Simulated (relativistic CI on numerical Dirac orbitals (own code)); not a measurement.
Level scheme of At XXII

These numbers are calculated, not measured: Dirac-Coulomb-Breit CI, KLI orbitals optimised for each configuration, QED by a radiative potential, unscaled Slater integrals (own radial code, finite nucleus).

Configuration list (outside the closed core [Kr] 4d10): 4f¹⁴5s²5p², 4f¹⁴5s5p³, 4f¹⁴5s²5p5d, 4f¹⁴5s5p²5d, 4f¹⁴5s²5p5f, 4f¹³5s²5p³, 4f¹⁴5s5p²5f, 4f¹⁴5s²5p5g, 4f¹⁴5p³5d, 4f¹⁴5s²5p6s, 4f¹⁴5s5p5d², 4f¹⁴5s5p²5g, 4f¹⁴5s²5d5f, 4f¹³5s²5p²5d, 4f¹⁴5s²5p6p, 4f¹⁴5p³6s, 4f¹⁴5s5p²6s, 4f¹⁴5s²5p6d, 4f¹⁴5s5p5d6s, 4f¹⁴5s²5f6s, 4f¹⁴5p⁴, 4f¹³5p⁵, 4f¹⁴5s²5d², 4f¹⁴5s5d³, 4f¹⁴5s5d²5f, 4f¹⁴5p²5d², 4f¹⁴5p5d³, 4f¹⁴5p5d²5f, 4f¹³5p³5d², 4f¹⁴5s²5f², 4f¹⁴5s5d5f², 4f¹⁴5s5f³, 4f¹⁴5s²5d6s, 4f¹⁴5s5d²6s, 4f¹⁴5s5d5f6s, 4f¹⁴5p²5f², 4f¹⁴5p5d5f², 4f¹⁴5p5f³, 4f¹³5p³5f², 4f¹⁴5s²5g², 4f¹⁴5s5d5g², 4f¹⁴5s5f5g², 4f¹⁴5p³5f, 4f¹³5p⁴5f, 4f¹⁴5s²6s², 4f¹⁴5s5d6s², 4f¹⁴5s5f6s². Double excitations out of closed p, d and f shells are left out; levels of such configurations are missing from the list, as are those of other unlisted configurations, and high levels can miss mixing partners. These lack a partner that the ground configuration has and come out too high: 4f¹³5s²5p²5d, 4f¹⁴5s5p²5g, 4f¹⁴5s²5p5g, 4f¹⁴5s²5p6s, 4f¹⁴5s²5p6p.

The lowest level is 4f¹⁴5s²5p² ³P0, with 71 % of that term; Hund's rules for 4f¹⁴5s²5p² give ³P with J = 0, in agreement.

| No. | Configuration | Term | J | E (cm⁻¹) | % | Landé g | Lifetime (s) |
| --- | --- | --- | --- | --- | --- | --- | --- |
| 1 | 4f¹⁴5s²5p² | ³P | 0 | 0 | 71 |  |  |
| 2 | 4f¹⁴5s²5p² | ³P | 1 | 289936 | 99 | 1.499 | 3.32e-06 |
| 3 | 4f¹⁴5s²5p² | ¹D | 2 | 308606 | 62 | 1.186 | 4.92e-05 |
| 4 | 4f¹⁴5s²5p² | ³P | 2 | 613108 | 62 | 1.311 | 1.70e-06 |
| 5 | 4f¹⁴5s²5p² | ¹S | 0 | 654372 | 70 |  | 1.24e-06 |
| 6 | 4f¹⁴5s5p³ | ³P° | 2 | 701162 | 42 | 1.601 | 1.00e-10 |
| 7 | 4f¹⁴5s5p³ | ³D° | 1 | 766652 | 40 | 1.027 | 7.66e-12 |
| 8 | 4f¹⁴5s²5p5d | ³F° | 2 | 947257 | 69 | 0.785 | 3.79e-10 |
| 9 | 4f¹⁴5s5p³ | ⁵S° | 2 | 962247 | 42 | 1.531 | 4.36e-10 |
| 10 | 4f¹⁴5s5p³ | ³D° | 3 | 997882 | 72 | 1.290 | 2.23e-10 |
| 11 | 4f¹⁴5s²5p5d | ³D° | 1 | 1019290 | 48 | 0.950 | 1.50e-12 |
| 12 | 4f¹⁴5s5p³ | ³P° | 0 | 1045093 | 96 |  | 1.15e-11 |
| 13 | 4f¹⁴5s²5p5d | ³P° | 2 | 1060358 | 32 | 1.196 | 4.13e-12 |
| 14 | 4f¹⁴5s²5p5d | ³F° | 3 | 1064852 | 51 | 1.152 | 5.58e-12 |
| 15 | 4f¹⁴5s5p³ | ³P° | 1 | 1077565 | 50 | 1.250 | 5.18e-12 |
| 16 | 4f¹⁴5s5p³ | ¹D° | 2 | 1095579 | 57 | 1.165 | 2.98e-12 |
| 17 | 4f¹⁴5s5p³ | ³S° | 1 | 1101503 | 39 | 1.328 | 2.42e-12 |
| 18 | 4f¹³5s²5p³ | ³G | 5 | 1123744 | 51 | 1.213 | 4.53e+01 |
| 19 | 4f¹³5s²5p³ | ³D | 2 | 1127923 | 34 | 1.058 | 3.60e-08 |
| 20 | 4f¹³5s²5p³ | ³F | 3 | 1134235 | 37 | 1.136 | 1.05e-07 |
| 21 | 4f¹³5s²5p³ | ³F | 4 | 1143387 | 49 | 1.193 | 4.39e-06 |
| 22 | 4f¹³5s²5p³ | ³D | 1 | 1170860 | 59 | 0.454 | 5.75e-08 |
| 23 | 4f¹³5s²5p³ | ³G | 4 | 1184097 | 26 | 1.052 | 2.30e-06 |
| 24 | 4f¹³5s²5p³ | ³F | 2 | 1190763 | 51 | 0.848 | 8.91e-08 |
| 25 | 4f¹³5s²5p³ | ³F | 3 | 1197262 | 34 | 1.007 | 6.74e-07 |
| 26 | 4f¹⁴5s²5p5d | ³P° | 2 | 1300181 | 27 | 1.370 | 2.06e-11 |
| 27 | 4f¹⁴5s²5p5d | ³D° | 2 | 1308541 | 38 | 1.018 | 1.68e-12 |
| 28 | 4f¹⁴5s²5p5d | ³P° | 1 | 1309558 | 50 | 1.142 | 1.86e-12 |
| 29 | 4f¹⁴5s²5p5d | ³P° | 0 | 1316320 | 95 |  | 1.90e-12 |
| 30 | 4f¹⁴5s²5p5d | ³F° | 3 | 1317958 | 36 | 1.144 | 1.82e-12 |

Energies count from the lowest computed level; ° marks odd parity; lifetimes are radiative, by E1, M1, E2, M2, E3 decay to levels of this space only.

The mean weight of the leading LS term, summed over parents, in these 30 levels is 53 %, and that of the leading jj configuration (from the same eigenvectors) 89 %, so jj coupling describes them better and the LS labels are nominal.

At this charge energies of transitions that change n are usually good to better than 1 %, and those within a shell (Δn = 0) to a few per cent.

LS names give the leading component of a level, which can be under half, so a name can repeat, a term be missing and a line seem to break the LS rules.

Run time: the calculation behind this took 15 s (wall time) on one thread of Intel Xeon Platinum 8488C (Sapphire Rapids). The host was shared with other jobs.
